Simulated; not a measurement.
Species: Cs3+. Configuration: [Kr] 4d10 5s1.75 5p4.25 (fractional occupations, a model configuration). Method: scalar-relativistic Kohn-Sham, RPBE, spin-polarised, spherical densities, finite nucleus; open shells are filled with parallel spins first (spin-orbit coupling, left out, can overturn this in heavy ions); Fermi nuclear charge, rms radius 4.8041 fm; computed with a radial shooting solver on a logarithmic mesh with Libxc functionals.

Normalised radial functions P(r) = r R(r), r in bohr:

r           5s up    5p up
0.003712   0.0827   0.0055
0.004253   0.0905   0.0069
0.004912   0.0990   0.0089
0.005627   0.1071   0.0112
0.006499   0.1154   0.0143
0.007445   0.1226   0.0180
0.008599   0.1293   0.0229
0.009851   0.1339   0.0285
0.01138    0.1365   0.0359
0.01303    0.1360   0.0443
0.01505    0.1313   0.0550
0.01725    0.1221   0.0670
0.01992    0.1063   0.0817
0.02282    0.0850   0.0975
0.02635    0.0550   0.1159
0.03019    0.0198   0.1342
0.03487   -0.0239   0.1538
0.03995   -0.0696   0.1708
0.04614   -0.1193   0.1853
0.05286   -0.1631   0.1929
0.06104   -0.2000   0.1913
0.06994   -0.2193   0.1775
0.08077   -0.2161   0.1468
0.09254   -0.1854   0.1009
0.1069    -0.1211   0.0348
0.1224    -0.0331  -0.0407
0.1414     0.0792  -0.1268
0.162      0.1872  -0.2028
0.1871     0.2802  -0.2625
0.2143     0.3244  -0.2843
0.2475     0.3040  -0.2575
0.2836     0.2129  -0.1797
0.3275     0.0492  -0.0477
0.3753    -0.1413   0.1060
0.4334    -0.3342   0.2680
0.4965    -0.4587   0.3852
0.5734    -0.4840   0.4356
0.657     -0.3859   0.3917
0.7587    -0.1634   0.2459
0.8692     0.1198   0.0334
1.004      0.4353  -0.2323
1.15       0.6897  -0.4784
1.328      0.8653  -0.6907
1.522      0.9209  -0.8155
1.757      0.8651  -0.8498
2.013      0.7288  -0.7919
2.325      0.5395  -0.6575
2.664      0.3612  -0.4965
3.077      0.2083  -0.3305
3.525      0.1097  -0.2030
4.071      0.0478  -0.1061
4.664      0.0183  -0.0494
5.386      0.0054  -0.0185
6.171      0.0014  -0.0061

5s up: eigenvalue -54.945 eV, 4 radial nodes at r = 0.0323, 0.128, 0.340, 0.823 bohr, <r> = 1.67 bohr, 90 % of the charge inside 2.39 bohr. 5p up: eigenvalue -40.479 eV, 3 radial nodes at r = 0.114, 0.342, 0.886 bohr, <r> = 1.91 bohr, 90 % of the charge inside 2.75 bohr.

Timing: the calculation behind this took 0.24 s (wall time) on one thread (processor not recorded).
